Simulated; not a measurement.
Results of a calculation; reference values are marked as such.
Species: Mc I. Configuration: [Rn] 5f14 6d10 7s1.75 7p3.25 (fractional occupations, a model configuration). Level of theory: scalar-relativistic Kohn-Sham, BLYP, spin-polarised, spherical densities, finite nucleus; open shells are filled with parallel spins first (spin-orbit coupling, left out, can overturn this in heavy ions); Fermi nuclear charge, rms radius 6.1 fm (estimated from 0.836 A^(1/3) + 0.57 fm) (a radial shooting solver on a logarithmic mesh with Libxc functionals).

Radial electron density D(r) = 4 pi r^2 rho(r):

| r (bohr) | D(r) (e/bohr) | spin D(r) |
|---|---|---|
| 0.0009797 | 79.28 | 0.00101 |
| 0.00115 | 91.14 | 0.00114 |
| 0.001349 | 103.9 | 0.00128 |
| 0.001583 | 117.4 | 0.00141 |
| 0.001858 | 131.3 | 0.00155 |
| 0.002198 | 145.7 | 0.00167 |
| 0.002579 | 158.6 | 0.00178 |
| 0.003027 | 169.9 | 0.00186 |
| 0.003552 | 178.8 | 0.00194 |
| 0.004168 | 184.3 | 0.00204 |
| 0.004892 | 185.8 | 0.00220 |
| 0.005787 | 182.8 | 0.00250 |
| 0.006791 | 176.0 | 0.00305 |
| 0.007969 | 167.0 | 0.00399 |
| 0.009352 | 158.1 | 0.00548 |
| 0.01097 | 152.7 | 0.00762 |
| 0.01288 | 154.3 | 0.0104 |
| 0.01511 | 165.1 | 0.0134 |
| 0.01788 | 186.1 | 0.0163 |
| 0.02098 | 211.0 | 0.0175 |
| 0.02462 | 233.1 | 0.0160 |
| 0.02889 | 243.6 | 0.0113 |
| 0.0339 | 237.6 | 0.00422 |
| 0.03979 | 218.3 | -0.00224 |
| 0.04707 | 197.4 | -0.00345 |
| 0.05523 | 192.8 | 0.00392 |
| 0.06481 | 209.0 | 0.0171 |
| 0.07606 | 233.7 | 0.0269 |
| 0.08926 | 243.3 | 0.0234 |
| 0.1047 | 223.6 | 0.00841 |
| 0.1239 | 186.4 | -0.000178 |
| 0.1454 | 167.3 | 0.0152 |
| 0.1706 | 176.9 | 0.0407 |
| 0.2002 | 191.2 | 0.0419 |
| 0.235 | 176.8 | 0.0138 |
| 0.2758 | 133.2 | 0.00516 |
| 0.3262 | 91.40 | 0.0522 |
| 0.3828 | 79.07 | 0.0912 |
| 0.4492 | 82.29 | 0.0541 |
| 0.5272 | 78.70 | -0.00221 |
| 0.6186 | 63.40 | 0.0445 |
| 0.726 | 46.21 | 0.176 |
| 0.852 | 34.20 | 0.225 |
| 1.008 | 26.30 | 0.103 |
| 1.183 | 20.24 | -0.0216 |
| 1.388 | 14.65 | 0.0667 |
| 1.629 | 9.963 | 0.411 |
| 1.911 | 6.504 | 0.848 |
| 2.243 | 4.174 | 1.16 |
| 2.653 | 2.614 | 1.22 |
| 3.114 | 1.661 | 1.04 |
| 3.654 | 1.013 | 0.746 |
| 4.288 | 0.5663 | 0.448 |
| 5.032 | 0.2773 | 0.224 |
| 5.905 | 0.1147 | 0.0915 |
| 6.985 | 0.03663 | 0.0283 |
| 8.197 | 0.009767 | 0.00716 |
| 9.619 | 0.002009 | 0.00137 |
| 11.29 | 0.0003079 | 0.000187 |

D(r) has 5 maxima, at r = 0.00478, 0.0296, 0.0871, 0.203, 0.468 bohr, and minima at 0.0116, 0.0526, 0.148, 0.386 bohr, inside which lie 1.77, 10.40, 30.19, 62.90 electrons.

Cost: the run behind this needed 0.52 s (wall time) on one thread (processor not recorded).
